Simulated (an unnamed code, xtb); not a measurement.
One start, two levels: HfBr4, start shape: trigonal monopyramidal.

```xyz
5

Hf    -0.1890    -0.4006    -0.4216
Br     0.7559     1.6023     1.6866
Br    -0.3503     1.8488    -2.4863
Br    -2.6227    -1.0691     1.3042
Br     2.4061    -1.9815    -0.0828
```
Charge 0, spin multiplicity 1.

With GFN2-xTB in xtb 6.7.1 the first stationary point (minimum) lies 49.4 kcal/mol below the start; the intended bonds are there, in a shape that is tetrahedral; point group Td.

### Question
What does B3LYP (VWN5)/def2-TZVP with def2 ECPs, restricted in the unnamed code give from the same start?

### Answer
The same connectivity: the first stationary point (minimum) lies 129.4 kcal/mol below the start; the intended bonds are there, in a shape that is tetrahedral; point group Td.
Bonds (Å): Hf1–Br2 2.491, Hf1–Br3 2.491, Hf1–Br4 2.491, Hf1–Br5 2.491; angles (°): Br2–Hf1–Br3 109.5, Br2–Hf1–Br4 109.5, Br2–Hf1–Br5 109.5, Br3–Hf1–Br4 109.5, Br3–Hf1–Br5 109.5, Br4–Hf1–Br5 109.5. Spin–orbit coupling is left out, which matters for heavy atoms. Bonds are judged by distance (1.2 times the sum of covalent radii, 1.32 for bridging hydrogen, 1.5 where pieces are held stiffly; atoms across a flat four-ring of two O, N, S or halogen bridges, and doubly bridged s-block atoms, are not joined).
